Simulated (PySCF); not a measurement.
**HAt: from constants to spectrum**

RHF-CCSD(T) constants of HAt, ¹Σ⁺ (singlet), closed shell (basis H def2-SVPD, At def2-SVPD with ECP60; scalar-relativistic core potentials; PySCF 2.14; masses 1.0078 and 209.9871 u):

```
ωe           : 2128.9 cm⁻¹
ωexe         : 36.9 cm⁻¹
Be           : 5.7756 cm⁻¹
αe           : 0.149 cm⁻¹
De to H + At : 2.96 eV
```

**Question.** What force constant and bond length do these constants imply?

**Answer.** Reduced mass μred = 1.0030 u; k = 5.8918×10⁻⁷·μred·ωe² (u, cm⁻¹, mdyn/Å) = 2.68 mdyn/Å; Re = √(16.8576/(μred·Be)) (u, cm⁻¹, Å) = 1.706 Å.

**Question.** Estimate the centrifugal constant D from the Kratzer relation and find the Dunham coefficient a1.

**Answer.** D = 4Be³/ωe² = 0.000170 cm⁻¹; a1 = −1 − αeωe/(6Be²) = -2.58.

Correlated steps freeze 4 core orbitals. Correlated levels converge slowly with the basis: in double zeta they bind strong bonds too weakly, by up to about 1 eV, and carry superposition errors of some tenths. Spin–orbit coupling is left out, which matters for elements this heavy, above all for dissociation energies. Where the molecule has an RHF reference, its open-shell atoms are computed with UHF.
